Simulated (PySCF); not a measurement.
Species: C8H10N2Si.
Structure used (PBE0-D3(BJ)/def2-SVP), in Å, numbered top down from 1:
```xyz
21
C8H10N2Si angstrom
C      2.723   -1.770    0.498
C      2.539   -0.450    0.309
C      3.669    0.543    0.297
C      1.232    0.084    0.107
C      0.138    0.592   -0.070
C     -1.176    1.083   -0.264
N     -1.540    2.327   -0.507
C     -2.895    2.294   -0.615
C     -3.364    1.012   -0.435
N     -2.259    0.225   -0.208
Si    -2.185   -1.533    0.094
H      3.725   -2.175    0.654
H      1.883   -2.467    0.501
H      4.634    0.042    0.453
H      3.530    1.298    1.087
H      3.701    1.083   -0.662
H     -3.476    3.193   -0.817
H     -4.372    0.602   -0.448
H     -1.583   -1.787    1.430
H     -3.603   -1.986    0.055
H     -1.388   -2.190   -0.975
```

Computed at PBE0/pcSseg-1 (PySCF, non-relativistic), with Q(14N) = 0.02044 b: N7, 14N (I = 1): χzz = -4.679 MHz, η = 0.117; N10, 14N (I = 1): χzz = -1.989 MHz, η = 0.669.

Q: Find the zero-field quadrupole resonance frequencies of 14N at N7.

A: From ν± = (3/4)|χ|(1 ± η/3) and ν0 = |χ|η/2: ν+ 3.646 MHz, ν− 3.373 MHz, ν0 0.273 MHz (pyridine-type nitrogen).

Q: Find the zero-field quadrupole resonance frequencies of 14N at N10.

A: From ν± = (3/4)|χ|(1 ± η/3) and ν0 = |χ|η/2: ν+ 1.824 MHz, ν− 1.159 MHz, ν0 0.665 MHz (pyrrole-type nitrogen).

In a crystal, neighbours and librations shift these lines. Isolated species at its PBE0-D3(BJ)/def2-SVP geometry, gas phase. With so small a basis the couplings can be 20 % off.

Run time: the PBE0/pcSseg-1 NMR shielding run behind this (21 atoms in its input) took 49 s of wall time on one thread of Arm Neoverse V2, with a peak memory of 1.3 GiB. The host was shared, so the time is rough.
